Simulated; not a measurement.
CH9NSSi2 can be A, `CS[SiH2][SiH2]N`, or B, `C[SiH](S)N[SiH3]`.

Computed with an electronic-structure code on PBE0-D4/def2-TZVP structures; ΔE is electronic, products minus reactants. CBS: MP2 limit from def2 TZ/QZ plus the TZ coupled-cluster correction, frozen cores. DFT in def2-TZVPP. B3LYP here is the variant with VWN-RPA as its local correlation; programs differ in this. One conformer a species, not always the lowest.

Q: Which isomer does CCSD(T)/CBS put lower? Give the gap. (An estimate is asked.)

A: the program gave: B, by 130.7 kJ/mol.

Q: Give E(B) − E(A) in kJ/mol with B3LYP-D4, PBE0-D4, CCSD(T)/def2-TZVPP, ωB97M-V, HF/def2-TZVPP, B2PLYP, CCSD/def2-TZVPP. (Best estimate.)

A: The calculation gave: B3LYP-D4 -125.8, PBE0-D4 -115.5, CCSD(T)/def2-TZVPP -133.7, ωB97M-V -134.8, HF/def2-TZVPP -144.7, B2PLYP -132.2, CCSD/def2-TZVPP -136.4. None reverses the order clearly.

Largest T1 diagnostic: 0.011.

In def2-TZVPP, CCSD(T) changes the Hartree–Fock value by +11.1 kJ/mol (the triples alone add +2.7 kJ/mol) and MP2 changes it by +4.3 kJ/mol. From PBE to PBE0 (25 % exact exchange), in def2-TZVPP and without D4, E(B) − E(A) moves by −8.6 kJ/mol.

Wall-clock times of runs on species here (14 atoms): PBE0-D4/def2-TZVPP single point (2 runs), 2 to 2.6 s each; PBE0-D4/def2-TZVP relaxation (2 runs), 82 to 92 s each. They ran on one NVIDIA H100 GPU, with 2 threads of AMD EPYC 7R13. The hosts and some GPUs were shared with other jobs. The program was a development build.
